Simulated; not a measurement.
All-electron atom: Bh+ in [Rn] 5f14 6d4 7s2.

All-electron calculation, scalar-relativistic Kohn-Sham, PBE, spin-unpolarised, spherical densities, point nucleus. Program: a radial shooting solver on a logarithmic mesh with Libxc functionals.

Energy parts (eV):
| part | energy |
|---|---|
| total | -1131145.85 |
| kinetic | 1460048.16 |
| electron-nucleus | -2981535.68 |
| Hartree | 407378.74 |
| exchange-correlation | -17037.07 |

Orbitals (lengths in bohr, moments of r in powers of bohr; <r^-3> diverges for s and p1/2; r(max) is where P^2 peaks; r(90%) holds 90 % of the orbital's charge):
orbital  occ.  eigenvalue (eV)  r(90%)    r(max)  <r^-3>       <r^4>
1s          2        -170804.6  0.0201  0.005884       -   8.163e-08
2s          2        -34015.16  0.0704   0.03729       -  0.00001027
2p          6        -26215.39  0.0725   0.03390   93470  0.00001161
3s          2        -8995.585   0.171    0.1073       -   0.0003642
3p          6        -6903.226   0.187    0.1147   24120   0.0005121
3d         10        -5536.665   0.177   0.09468    2256   0.0004077
4s          2        -2503.194   0.355    0.2379       -    0.006890
4p          6        -1826.346   0.397    0.2632    6852     0.01077
4d         10        -1305.637   0.419    0.2657   600.3     0.01312
4f         14        -803.6972   0.415    0.2251   140.3     0.01240
5s          2        -621.2223   0.697    0.4777       -      0.1044
5p          6        -399.9596   0.807    0.5431    1877      0.1873
5d         10        -215.1110   0.938    0.6003   142.0      0.3377
5f         14         -45.7424    1.27    0.6860   21.53       1.194
6s          2        -107.8983    1.48    0.9717       -       2.128
6p          6         -53.1349    1.90     1.187   325.0       5.772
6d          4         -12.9614    3.13     1.633   11.84       42.21
7s          2         -15.0404    3.88     2.349       -       97.60

The highest occupied level is 6d at -12.961 eV. Summed over all electrons, <r^2> = 72.01 bohr^2, which gives a Langevin (diamagnetic) susceptibility term of -57 x 10^-6 cm^3/mol.

The calculation behind this took 0.21 s (wall time) on one thread (processor not recorded).
